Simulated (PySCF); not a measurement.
Isomers of C6H7P. Theory: TDDFT CAM-B3LYP/def2-SVPD, vertical, gas phase, core orbitals frozen in the response in PySCF. Geometries: GFN2-xTB; one conformer of each isolated species. Triplets are in the Tamm–Dancoff approximation.

A. `CC1=CC=CC=P1`
B. `P#CC1=CCCC1`
C. `c1c(cccc1)P`
D. `C#CC/P=C/C=C`

Lowest singlet levels (six at most, fewer where fewer were computed) with oscillator strengths:

1. 5.24 eV (f 0.001); 5.70 eV (f 0.195); 6.22 eV (f 0.017); 6.37 eV (f 0.046); 6.69 eV (f 0.409); 7.02 eV (f 0.077); T1 4.00 eV
2. 4.30 eV (f 0.101); 4.48 eV (f 0.376); 5.54 eV (f 0.026); 5.82 eV (f 0.003); 6.03 eV (f 0.002); 6.42 eV (f 0.002); T1 2.04 eV
3. 3.78 eV (f 0.001); 4.06 eV (f 0.121); 4.07 eV (f 0.004); 5.85 eV (f 0.576); 6.21 eV (f 0.010); 6.66 eV (f 0.004); T1 2.40 eV
4. 4.78 eV (f 0.012); 5.15 eV (f 0.018); 5.15 eV (f 0.097); 5.76 eV (f 0.000); 6.03 eV (f 0.342); 6.38 eV (f 0.000); T1 3.19 eV

Question: Which spectrum belongs to which structure?

Answer: 1 = C, 2 = D, 3 = B, 4 = A.
- A: S1 at 4.78 eV, HOMO→LUMO+1 (40%), HOMO-1→LUMO (36%), HOMO→LUMO (19%); Löwdin shares by element: HOMO carbon 46% or more, phosphorus 30% (atoms not listed hold the other 24%); LUMO carbon 46% or more, phosphorus 34% (atoms not listed hold the other 19%); HOMO -8.06 and LUMO -0.31 eV; point group Cs, 2 of its 6 listed states under f = 0.0005.
- B: S1 at 3.78 eV, HOMO→LUMO+1 (46%), HOMO-1→LUMO (46%); Löwdin shares by element: HOMO carbon 58% or more, phosphorus 27%; LUMO carbon 52% or more, phosphorus 37%; HOMO -7.63 and LUMO -0.67 eV.
- C: S1 at 5.24 eV, HOMO→LUMO (36%), HOMO→LUMO+1 (34%), HOMO-1→LUMO+1 (13%); Löwdin shares by element: HOMO carbon 38% or more, phosphorus 32% (atoms not listed hold the other 30%); LUMO (one of a set within 0.03 eV) carbon 63% or more (atoms not listed hold the other 37%); HOMO -7.91 and LUMO 0.60 eV; point group Cs.
- D: S1 at 4.30 eV, HOMO-1→LUMO (62%), HOMO→LUMO (30%); Löwdin shares by element: HOMO carbon 57% or more, phosphorus 28% (atoms not listed hold the other 15%); LUMO carbon 46% or more, phosphorus 38% (atoms not listed hold the other 16%); HOMO -7.69 and LUMO -1.04 eV.

Cost: 4 timed runs behind this (TDDFT CAM-B3LYP/def2-SVPD; inputs of 14 atoms) took 32 s to 1.7 min of wall time each, on one thread of Arm Neoverse N1 or Arm Neoverse V1 (where recorded). Some hosts were shared with other jobs, which can slow a run.
